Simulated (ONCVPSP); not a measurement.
LDA (Perdew-Wang 92) ONCV dataset for neptunium (Np), scalar-relativistic all-electron reference.

neptunium (Np), optimised norm-conserving Vanderbilt (ONCV), made with ONCVPSP 4.0.1 (LDA (Perdew-Wang 92), scalar-relativistic). Core [Xe] 4f14 5d10, reference 5f4 6s2 6p6 6d1 7s1.75 (charge +0.25). Waves: 6s+7s: rc 2.65 bohr, ncon 3, nbas 7, qcut 3.7 1/bohr, 2 projectors; 6p: rc 1.90 bohr, ncon 4, nbas 8, qcut 4.1 1/bohr, 3 projectors, debl 3.9 Ha; 6d: rc 2.65 bohr, ncon 5, nbas 8, qcut 3.6 1/bohr, 2 projectors, debl 3.7 Ha; 5f: rc 1.25 bohr, ncon 3, nbas 6, qcut 8.6 1/bohr, 2 projectors, debl 3 Ha. Local part: polynomial inside 1.10 bohr (lpopt 5, dvloc0 6 Ha). Core correction: Teter function, fcfact 5.5, rcfact 1.1.

All-electron outer shells of the reference configuration (LDA (PZ), scalar-relativistic, ld1.x):

| shell | level (eV) | outermost node (bohr) | outermost maximum (bohr) |
| --- | --- | --- | --- |
| 5d | -106.13 | 0.42 | 0.78 |
| 6s | -51.64 | 0.76 | 1.31 |
| 6p | -25.58 | 0.87 | 1.58 |
| 5f | -5.86 | 0.43 | 1.02 |
| 7s | -5.73 | 1.71 | 3.34 |
| 6d | -3.76 | 1.05 | 2.35 |

Question: Does the generator finish with these settings?

Answer: Yes, a potential is produced and its reference levels are reproduced.

Question: Estimate the cutoffs (Ha) at which the residual kinetic energy of the hardest occupied pseudo-wave falls to 1 and 0.1 mHa per electron.

Answer: 95 Ha and 157 Ha.

Question: What does a ghost test show?

Answer: Ghosts flagged at negative energy: s at -111.4 eV; GHOST(+) flagged for d at 135.9 eV, p at 222.7 eV. A true bound ghost makes a file unfit for plane-wave use.

Question: Which valence shell sets the plane-wave cutoff?

Answer: 5f: 95 Ha for 1 mHa per electron, against 41 Ha for 6p.

Question: Tests: 5f4 6s2 6p6 6d1 7s2; 5f4 6s2 6p6 6d1 7s1; 5f4 6s2 6p6 6d1 7s0; 5f4 6s2 6p6 6d2 7s0. Which has the largest error in its energy relative to the reference configuration, and how large is it?

Answer: 5f4 6s2 6p6 6d2 7s0, with -25 meV (all-electron minus pseudo) on +7.47 eV.

The ONCVPSP run behind this needed 5.2 s on one thread (processor not recorded).
